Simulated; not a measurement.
A nudged elastic band was laid between two geometries of CH4 + H6OSi2 (14 atoms, charge 0, multiplicity 1).

The calculation used RKS B3LYP-D4/def2-SVP.

```yaml
movable_images: 5
climbing_image: yes
spring: 5.0 eV/Å²
optimiser: quadratic models (default)
start_path: through a guess of the saddle point
force_threshold: 0.05 eV/Å
iteration_limit: 60
end_points: relaxed
```

Image 0:

```xyz
14
Properties=species:S:1:pos:R:3
Si -0.366 1.544 1.207
H 1.104 1.758 1.062
O -0.744 -0.054 0.974
Si -0.334 -1.653 1.131
H -1.092 2.361 0.197
H -0.781 1.971 2.575
H 1.256 -0.551 -1.571
C 0.570 0.097 -2.137
H 1.148 -1.820 1.065
H -0.821 -2.175 2.441
H -0.970 -2.423 0.028
H 0.751 1.147 -1.861
H -0.469 -0.168 -1.898
H 0.747 -0.033 -3.213
```

Image 6:

```xyz
14
Properties=species:S:1:pos:R:3
Si -0.640 1.144 0.035
H 2.494 -0.366 0.281
O -0.834 -0.432 0.526
Si -0.406 -1.722 1.470
H -1.904 1.884 0.323
H 0.469 1.773 0.816
H 2.480 -0.732 -0.385
C -0.264 1.194 -1.798
H 0.714 -1.354 2.387
H -1.577 -2.154 2.284
H 0.028 -2.855 0.604
H -0.151 2.236 -2.143
H -1.079 0.729 -2.376
H 0.669 0.655 -2.025
```

**Question.** What changes between the two ends?

**Answer.** Bonds broken: Si1–H2, H7–C8. Bonds formed: Si1–C8, H2–H7. CH4 + H6OSi2 becomes CH8OSi2 + H2.

**Question.** What energy profile does the band end with?

**Answer.** It converged. The highest image is number 3 of 0 to 6, 3.26 eV above the first end and 2.94 eV above the last; the last end lies 0.32 eV above the first. Neighbouring images differ by up to 3.1 eV, so the band resolves the path poorly. A vibrational analysis at the climbing image gives one clearly imaginary mode, 1567i cm⁻¹: a first-order saddle point. The orbitals stay closed-shell, which can raise the energy where a bond breaks towards radicals; this wasn't checked here.

```tsv
image	path coordinate (Å)	energy (eV)	Si1–H2 (Å)	H7–C8 (Å)	Si1–C8 (Å)
0	0.00	0.00	1.49	1.10	3.76
1	2.52	0.05	1.49	1.10	3.68
2	5.05	0.14	1.49	1.10	3.60
3	7.57	3.26	1.78	1.41	2.21
4	8.64	1.06	2.44	2.10	1.93
5	9.72	0.40	3.13	2.77	1.88
6	10.79	0.32	3.49	3.64	1.87
```

**Question.** What is the geometry of the highest image?

**Answer.** 
```xyz
14
Properties=species:S:1:pos:R:3:forces:R:3
Si -0.192 0.821 0.207 0.01 0.01 0.01
H 1.119 -0.342 -0.102 -0.01 0.01 0.00
O -0.904 -0.395 1.104 0.00 -0.01 0.00
Si -0.445 -1.857 1.771 -0.01 -0.01 0.01
H -1.449 1.561 -0.122 0.00 0.00 0.00
H 0.768 1.727 0.884 0.00 0.00 0.00
H 0.840 0.272 -0.967 0.00 -0.01 -0.02
C 0.316 1.170 -1.916 0.01 0.02 0.01
H 0.734 -1.697 2.671 0.00 0.00 0.00
H -1.601 -2.362 2.561 0.00 0.00 0.00
H -0.113 -2.842 0.702 0.00 0.00 0.00
H 0.292 2.268 -1.854 0.00 0.00 -0.01
H -0.576 0.797 -2.439 0.00 0.00 0.00
H 1.211 0.878 -2.499 0.00 0.00 0.00
```

Time of the run: 8.6 min on 2 threads of Arm Neoverse V1, with other jobs on the host, peak memory 0.26 GiB.
